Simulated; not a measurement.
Computed with an electronic-structure code on PBE0-D4/def2-TZVP structures; ΔE is electronic, products minus reactants. CCSD(T)/CBS adds triple-zeta CCSD(T) − MP2 to the extrapolated MP2 energy (def2 sets, frozen cores). This one scheme is used for every species. Functionals use def2-TZVPP. B3LYP here is the variant with VWN-RPA as its local correlation; programs differ in this. HSE06 is defined as in plane-wave codes. Each species was taken in one conformer, which may not be the lowest.

Consider the formal exchange of groups at a B–Si bond: `C[SiH](O)BO` + `[CH3][AlH2]` → `[CH3][AlH][BH]O` + `C[SiH2]O`.

| level | ΔE (kJ/mol) | difference from CCSD(T)/CBS |
| --- | --- | --- |
| LDA (SPW92) | 16.1 | 3.5 |
| PBE-D4 | 15.1 | 2.5 |
| revPBE-D4 | 17.2 | 4.6 |
| BLYP-D4 | 16.8 | 4.2 |
| r2SCAN-D4 | 16.2 | 3.6 |
| B97M-V | 30.5 | 17.9 |
| PBE0-D4 | 15.4 | 2.8 |
| r2SCANh-D4 | 16.1 | 3.5 |
| r2SCAN0-D4 | 16.0 | 3.4 |
| HSE06-D4 | 15.2 | 2.6 |
| BHLYP-D4 | 16.7 | 4.1 |
| CAM-B3LYP-D4 | 16.6 | 4.0 |
| ωB97X-V | 15.9 | 3.3 |
| ωB97M-V | 15.0 | 2.4 |
| B2PLYP | 13.7 | 1.1 |
| PBE-QIDH | 14.2 | 1.6 |
| PBE | 13.1 | 0.5 |
| revPBE | 12.2 | -0.4 |
| BLYP | 12.7 | 0.1 |
| r2SCAN | 15.6 | 3.0 |
| PBE0 | 13.6 | 1.0 |
| B3LYP | 13.5 | 0.9 |
| r2SCANh | 15.5 | 2.9 |
| r2SCAN0 | 15.4 | 2.8 |
| HSE06 | 13.6 | 1.0 |
| CAM-B3LYP | 14.8 | 2.2 |
| LC-ωPBE | 15.1 | 2.5 |
| MP2/def2-SVP | 18.9 | 6.3 |
| CCSD/def2-SVP | 17.3 | 4.7 |
| HF/def2-TZVPP | 14.4 | 1.8 |
| MP2/def2-TZVPP | 14.0 | 1.4 |
| SCS-MP2/def2-TZVPP | 13.1 | 0.5 |
| CCSD/def2-TZVPP | 13.0 | 0.4 |
| CCSD(T)/def2-TZVPP | 12.7 | 0.1 |
| HF/def2-QZVPP | 13.9 | 1.3 |
| MP2/def2-QZVPP | 13.7 | 1.1 |
| SCS-MP2/def2-QZVPP | 12.8 | 0.2 |
| HF/CBS(def2) | 13.9 | 1.3 |
| MP2/CBS(def2) | 13.8 | 1.2 |
| CCSD/CBS(def2) | 12.8 | 0.2 |
| CCSD(T)/CBS | 12.6 | 0 |

Largest T1 diagnostic among the species: 0.013.

At CCSD(T), def2-SVP lies +4.8 kJ/mol from the extrapolated value and def2-TZVPP +0.1 kJ/mol. Leaving LDA and LC-ωPBE aside and taking each functional with its dispersion term where it has one, the values spread over 16.8 kJ/mol, from B2PLYP to B97M-V. The D4 term adds +3.1 kJ/mol with B3LYP and +1.7 kJ/mol with PBE0; it sums over pairs of atoms, weighted by their polarisabilities, and B3LYP, whose exchange is more repulsive, gets the larger term.

CCSD(T)/CBS has its own doubt, a few kJ/mol and more with outer-core shells, so smaller differences from it don't rank the levels.

Wall-clock times of runs on species here (7 to 12 atoms): HSE06-D4/def2-TZVPP single point, 1.6 s on 2 threads; PBE-D4/def2-TZVPP single point (4 runs), 1.3 to 4.2 s each on 2 to 4 threads; CCSD(T)/def2-SVP single point (4 runs), 0.55 to 5.5 s each on 2 to 4 threads; r2SCAN-D4/def2-TZVPP single point (4 runs), 2.3 to 7.5 s each on 2 to 4 threads; MP2/def2-QZVPP single point (2 runs), 23 to 24 s each on 2 to 4 threads; CCSD(T)/def2-QZVPP single point (2 runs), 12 s to 6.2 min each on 2 threads, plus one NVIDIA H100 GPU for one of the runs. They ran on Arm Neoverse V1 or Arm Neoverse V2 (where recorded). Some hosts and some GPUs were shared, and the program was a development build.
